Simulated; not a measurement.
Reaction (substitution at a C–Si bond): `C[SiH2][SiH](F)[SiH3]` + `N=CCO` → `COCC=N` + `F[SiH]([SiH3])[SiH3]`

Gas-phase electronic energies from the program, PBE0-D4/def2-TZVP geometries. CBS: MP2 limit from def2 TZ/QZ plus the TZ coupled-cluster correction, frozen cores. Each species was taken in one conformer, which may not be the lowest.

`C[SiH2][SiH](F)[SiH3]`:

Cartesian coordinates in Å:
```
C 0.527 -0.421 2.628
Si 0.431 0.564 1.034
Si -0.321 -0.736 -0.768
F -1.729 -1.427 -0.377
Si -0.591 0.517 -2.731
H -0.455 -0.820 2.890
H 0.872 0.209 3.451
H 1.219 -1.259 2.523
H 1.775 1.086 0.649
H -0.476 1.735 1.196
H 0.644 -1.844 -1.029
H 0.731 1.100 -3.092
H -1.558 1.626 -2.516
H -1.068 -0.329 -3.858
```

`N=CCO`:

Cartesian coordinates in Å:
```
N -1.420 -0.165 0.261
C -0.221 -0.484 0.494
C 0.865 0.206 -0.264
O 0.366 1.145 -1.159
H -2.085 -0.687 0.825
H 0.089 -1.241 1.223
H 1.546 0.677 0.463
H 1.459 -0.560 -0.787
H -0.599 1.109 -1.057
```

`COCC=N`:

Z-matrix (Å, degrees):
```
C
O 1 1.406
H 1 1.099 2 111.2
H 1 1.090 2 107.2 3 -119.1
H 1 1.097 2 112.1 3 121.4
C 2 1.400 1 112.7 3 -60.3
C 6 1.506 2 112.8 1 -69.9
H 6 1.096 2 106.2 1 171.3
H 6 1.102 2 111.5 1 54.1
N 7 1.262 6 127.4 2 140.4
H 7 1.095 6 114.6 2 -40.8
H 10 1.023 7 110.6 6 -1.9
```

`F[SiH]([SiH3])[SiH3]`:

```xyz
11

F    -1.695   -1.564    0.064
Si   -0.304   -0.845   -0.324
Si   -0.753    1.206   -1.366
Si    0.990   -0.562    1.610
H     0.408   -1.745   -1.275
H    -1.585    1.028   -2.586
H     0.548    1.819   -1.751
H    -1.453    2.120   -0.426
H     0.295    0.339    2.568
H     2.280    0.066    1.211
H     1.268   -1.862    2.275
```

| level | ΔE (kcal/mol) |
| --- | --- |
| MP2/def2-QZVPP | 25.6 |
| SCS-MP2/def2-QZVPP | 23.4 |

Problem. What does CCSD(T)/CBS give? (An estimate is asked.)

Solution. The program gave: +24.1 kcal/mol. The listed levels differ from it by 1.5, -0.7 kcal/mol.

Largest T1 diagnostic among the species: 0.013.

In def2-TZVPP, CCSD(T) changes the Hartree–Fock value by +2.7 kcal/mol (the triples alone add +0.2 kcal/mol) and MP2 changes it by +4.7 kcal/mol.

CCSD(T)/CBS has its own doubt, a few kJ/mol and more with outer-core shells, so smaller differences from it don't rank the levels.

Wall-clock times of runs on species here (9 to 14 atoms): PBE0-D4/def2-TZVPP single point (4 runs), 1.4 to 2.5 s each on 2 to 4 threads, plus one NVIDIA H100 GPU for one of the runs; PBE0-D4/def2-TZVP relaxation (4 runs), 8.5 to 21 s each on 2 to 4 threads, plus one NVIDIA H100 GPU for one of the runs; CCSD(T)/def2-TZVPP single point (4 runs), 3.6 s to 2.8 min each on 2 to 4 threads, plus one NVIDIA H100 GPU for one of the runs; PBE0-D4/def2-TZVP vibrational analysis (2 runs), 1.7 to 1.8 min each on 2 to 4 threads. They ran on various AMD EPYC and Arm Neoverse processors. The hosts and some GPUs were shared, and the program was a development build.
